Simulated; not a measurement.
Starting geometry of a relaxation: Ga(Me)(NH2) (intended: SMILES [CH3][Ga][NH2]), positions of Ga1 and C2 exchanged.

```xyz
8

Ga    -0.2539     1.2687    -0.7670
C      0.4807     0.3167     1.0416
H     -1.2235     1.7264    -0.5767
H     -0.3526     0.4774    -1.5074
H      0.4460     2.0244    -1.1175
N      0.4608    -1.5760     0.8883
H     -0.3256    -2.0237     0.4211
H      0.7681    -2.2139     1.6177
```
Charge 0, spin multiplicity 2.

Problem. Does this structure survive relaxation with PBE0/def2-TZVP, unrestricted, and what comes out?

Solution. After 12 energy evaluations the energy has fallen by 353.9 kcal/mol and it rearranges. Against the start: Newly counted as bonds: C2–N6 (1.90 → 1.27 Å). The end point (Cs): minimum.

Final geometry:
Distances (Å): Ga1–C2 2.103, Ga1–H3 1.575, Ga1–H4 1.606, Ga1–H5 1.575, C2–N6 1.273, N6–H7 1.022, N6–H8 1.017; angles (°): C2–Ga1–H3 103.3, C2–Ga1–H4 90.9, C2–Ga1–H5 103.7, H3–Ga1–H4 116.4, H3–Ga1–H5 119.1, H4–Ga1–H5 116.5, Ga1–C2–N6 130.9, C2–N6–H7 120.8, C2–N6–H8 122.9, H7–N6–H8 116.3.

Another start of this set ends 74.4 kcal/mol lower at this level (the intended structure, SMILES [CH3][Ga][NH2]; Cs). At the end point <S²> = 0.76. Bonds are judged by distance (1.2 times the sum of covalent radii, 1.32 for bridging hydrogen, 1.5 where pieces are held stiffly; atoms across a flat four-ring of two O, N, S or halogen bridges, and doubly bridged s-block atoms, are not joined).
